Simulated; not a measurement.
Isolated molecules relaxed with PBE0-D4/def2-TZVP; ΔE leaves out vibrations. CCSD(T)/CBS is the MP2 limit (def2-TZVPP, def2-QZVPP) plus CCSD(T) − MP2 in def2-TZVPP, frozen cores. Functionals use def2-TZVPP. B3LYP here is the variant with VWN-RPA as its local correlation; programs differ in this. For Se outer-core shells are correlated without core-valence functions, which leaves a few kJ/mol of doubt a bond. Scalar relativity is left out up to krypton. Each species was taken in one conformer, which may not be the lowest.

`[SeH][SeH]` + `C=C(F)[SiH3]` → `C=C(F)[SiH2][SeH]` + H₂Se  (formal exchange of groups at the Se–Se bond)

Q: Is it downhill or uphill in electronic energy at CCSD(T)/CBS, and by how much? (An estimate is asked.)

A: The calculation gave: Downhill: ΔE = -66.0 kJ/mol.

Q: What do these levels give: B3LYP-D4, ωB97M-V, r2SCAN, PBE0, MP2/def2-TZVPP, SCS-MP2/def2-TZVPP, CCSD/def2-TZVPP, HF/def2-QZVPP, SCS-MP2/def2-QZVPP, HF/CBS(def2), MP2/CBS(def2), CCSD/CBS(def2)? (An estimate is asked.)

A: The calculation gave: B3LYP-D4 -55.0, ωB97M-V -61.7, r2SCAN -62.3, PBE0 -59.4, MP2/def2-TZVPP -70.3, SCS-MP2/def2-TZVPP -63.9, CCSD/def2-TZVPP -65.1, HF/def2-QZVPP -55.4, SCS-MP2/def2-QZVPP -63.8, HF/CBS(def2) -55.2, MP2/CBS(def2) -70.7, CCSD/CBS(def2) -65.5 kJ/mol.

Largest T1 diagnostic among the species: 0.013.

From PBE to PBE0 (25 % exact exchange), in def2-TZVPP and without D4, ΔE moves by −4.9 kJ/mol. The D4 term adds −4.1 kJ/mol with B3LYP and −2.6 kJ/mol with PBE0; it sums over pairs of atoms, weighted by their polarisabilities, and B3LYP, whose exchange is more repulsive, gets the larger term. In def2-TZVPP, CCSD(T) changes the Hartree–Fock value by −8.8 kJ/mol (the triples alone add −0.5 kJ/mol) and MP2 changes it by −13.5 kJ/mol.

Wall times of runs on species here (3 to 10 atoms): PBE0-D4/def2-TZVPP single point (4 runs), 0.56 to 4 s each on 2 to 4 threads; CCSD(T)/def2-QZVPP single point, 7.5 s on 2 threads; MP2/def2-QZVPP single point (3 runs), 9 to 30 s each on 2 to 4 threads; CCSD(T)/def2-TZVPP single point (4 runs), 1.4 s to 4.4 min each on 2 to 4 threads. They ran on various AMD EPYC and Arm Neoverse processors. The hosts were shared with other jobs. The program was a development build.
